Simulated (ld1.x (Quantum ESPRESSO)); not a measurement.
# Cutoff test, rubidium (Rb), TM

```
Element                 : Rb (Z = 37)
Generator               : ld1.x (Quantum ESPRESSO) 7.5
Type                    : norm-conserving Troullier–Martins (Kleinman–Bylander form)
Functional              : PBE
Relativity              : scalar-relativistic
Frozen core             : [Kr]
Valence charge          : 1
Reference configuration : 4d1 5s0 5p0
Partial waves           : 5s (bound, empty): rc 1.60 bohr; 4d (bound): rc 3.64 bohr; 5p (bound, empty): rc 4.00 bohr
Local potential         : the p channel
Core correction         : a·sin(br)/r model core inside 1.10 bohr
```

The pseudo-atom Hamiltonian at the reference potential is diagonalised in spherical Bessel functions j_l(qr) that vanish at 20 bohr, with q² up to the cutoff. All-electron valence levels (Ry): 5s -0.2104, 4d -0.0460, 5p -0.0974.

Task: How do the lowest levels (Ry) of each channel move with the cutoff, and are there ghosts?

Result:

| cutoff (Ry) | s #1 | s #2 | d #1 | p #1 | p #2 | Σ f·Δε (mRy) |
| --- | --- | --- | --- | --- | --- | --- |
| 8 | -0.3266 | -0.1656 | -0.0424 | -0.0969 | 0.0157 | 2.3 |
| 10 | -0.3275 | -0.1659 | -0.0442 | -0.0970 | 0.0157 | 0.6 |
| 12 | -0.3277 | -0.1662 | -0.0446 | -0.0970 | 0.0157 | 0.1 |
| 15 | -0.3278 | -0.1662 | -0.0447 | -0.0970 | 0.0157 | 0.0 |
| 400 | -0.3718 | -0.2104 | -0.0447 | -0.0970 | 0.0157 | 0.0 |

Result: ghost state, extra bound levels that the all-electron valence spectrum of the same l lacks: s at -5.1 eV (a true bound ghost makes a file unfit for plane-wave use); 10 mRy is reached at 6 Ry and 1 mRy at 10 Ry.

The cutoffs count occupied waves only; the empty 5s level needs 40 Ry at the loose tolerance. 3 of 4 tests not solved or not reliable.

Run time: the run behind this took 1.1 s (wall time) on one thread (processor not recorded).
